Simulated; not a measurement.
Q: These are the eigenvalues of the occupied orbitals of an atom or ion with whole-number occupations (Ry). All-electron calculation, scalar-relativistic Kohn-Sham, revPBE, spin-polarised, spherical densities, finite nucleus; Fermi nuclear charge, rms radius of each element as measured or else 0.836 A^(1/3) + 0.57 fm. Program: a radial shooting solver on a logarithmic mesh with Libxc functionals.

| orbital | eigenvalue |
|---|---|
| 1s down | -10216.63 |
| 1s up | -10216.63 |
| 2s up | -1967.043 |
| 2s down | -1967.042 |
| 2p up | -1588.806 |
| 2p down | -1588.805 |
| 3s up | -508.8290 |
| 3s down | -508.7994 |
| 3p up | -405.5705 |
| 3p down | -405.5390 |
| 3d up | -325.8182 |
| 3d down | -325.7934 |
| 4s up | -135.7263 |
| 4s down | -135.7079 |
| 4p up | -102.0913 |
| 4p down | -102.0763 |
| 4d up | -71.71267 |
| 4d down | -71.69575 |
| 4f up | -40.79825 |
| 4f down | -40.77040 |
| 5s up | -31.83827 |
| 5s down | -31.74999 |
| 5p up | -21.10882 |
| 5p down | -20.99558 |
| 5d up | -10.78275 |
| 5d down | -10.65051 |
| 6s up | -5.37727 |
| 6s down | -5.26069 |
| 6p up | -2.90300 |
| 6p down | -2.82178 |
| 5f up | -1.45101 |
| 5f down | -1.32512 |

Which element is it, and in what charge state? The configuration may be excited. Open shells, if any, are filled with parallel spins first.

A: Z = 99, einsteinium, charge +2: Es2+ in [Rn] 5f11. The list shows which subshells hold electrons but not how many an open one holds; the 1s level, -5108.3 hartree, gives Z - s = 101.1 by -(Z - s)^2/2, which with screening and relativity narrows Z to a few neighbours, and the depths of the outer levels then fix element, charge and occupations together.

Timing: the calculation behind this took 0.37 s of wall time on one thread (processor not recorded).
